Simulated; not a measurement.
Computed with an electronic-structure code on PBE0-D4/def2-TZVP structures; ΔE is electronic, products minus reactants. CBS: MP2 limit from def2 TZ/QZ plus the TZ coupled-cluster correction, frozen cores. This one scheme is used for every species. DFT in def2-TZVPP. One conformer a species, not always the lowest.

Reaction (formal exchange of groups at a B–C bond): `BCBO` + `C[SiH2]O` → `C[SiH](O)BO` + `BC`

`BCBO`:

```xyz
10

B     0.562   -1.383   -0.041
C     0.646    0.147   -0.224
B    -0.582    0.782    0.539
O    -1.636    1.337   -0.101
H     0.216   -2.098   -0.938
H     0.795   -1.878    1.024
H     0.687    0.471   -1.268
H     1.514    0.523    0.334
H    -0.636    0.792    1.735
H    -1.565    1.306   -1.060
```

`C[SiH2]O`:

Cartesian coordinates in Å:
```
C 0.322 -0.442 1.038
Si -0.560 0.139 -0.497
O 0.311 1.257 -1.345
H -0.307 -1.145 1.592
H 0.555 0.398 1.696
H 1.256 -0.954 0.793
H -1.825 0.827 -0.144
H -0.864 -1.043 -1.355
H 1.113 0.963 -1.778
```

`C[SiH](O)BO`:

Z-matrix (Å, degrees):
```
C
Si 1 1.862
H 1 1.093 2 110.1
H 1 1.092 2 110.9 3 -120.0
H 1 1.092 2 110.9 3 119.6
O 2 1.663 1 106.1 3 179.8
B 2 2.032 1 113.7 3 -57.7
H 2 1.501 1 108.9 3 61.8
H 6 0.958 2 117.0 1 175.2
O 7 1.354 2 118.6 1 31.2
H 7 1.210 2 123.0 1 -149.9
H 10 0.962 7 113.9 2 178.6
```

`BC`:

```xyz
7

B     0.661   -0.318   -0.485
C    -0.543    0.256    0.302
H     0.740   -1.490   -0.721
H     1.572    0.387   -0.818
H    -1.466   -0.321    0.226
H    -0.222    0.169    1.356
H    -0.741    1.317    0.140
```

```json
{"level": "r2SCAN-D4", "ΔE (kJ/mol)": "51.0"}
{"level": "B97M-V", "ΔE (kJ/mol)": "50.1"}
{"level": "r2SCAN", "ΔE (kJ/mol)": "51.4"}
{"level": "CAM-B3LYP", "ΔE (kJ/mol)": "50.7"}
```

Task: What does CCSD(T)/CBS give? (Best estimate.)

Result: the program gave: +50.5 kJ/mol. The listed levels differ from it by 0.5, -0.4, 0.9, 0.2 kJ/mol.

Largest T1 diagnostic among the species: 0.013.

From BLYP to BHLYP (50 % exact exchange), in def2-TZVPP and without D4, ΔE moves by +5.6 kJ/mol. Leaving LDA and LC-ωPBE aside and taking each functional with its dispersion term where it has one, the values, not all of them listed here, spread over 9.0 kJ/mol, from revPBE-D4 to ωB97M-V. LDA lies +7.4 kJ/mol from PBE without D4.

CCSD(T)/CBS has its own doubt, a few kJ/mol and more with outer-core shells, so smaller differences from it don't rank the levels.

Wall-clock times of runs on species here (7 to 12 atoms): revPBE-D4/def2-TZVPP single point (4 runs), 1.2 to 3.1 s each; LC-wPBE/def2-TZVPP single point (4 runs), 1.5 to 3.3 s each; r2SCAN-D4/def2-TZVPP single point (4 runs), 1.9 to 7.5 s each; B97M-V/def2-TZVPP single point (4 runs), 3.1 to 19 s each; PBE0-D4/def2-TZVP relaxation (4 runs), 12 to 48 s each; PBE0-D4/def2-TZVP vibrational analysis (4 runs), 38 s to 2.6 min each. They ran on 2 to 4 threads of Arm Neoverse V2 (where recorded). Some hosts were shared, and the program was a development build.
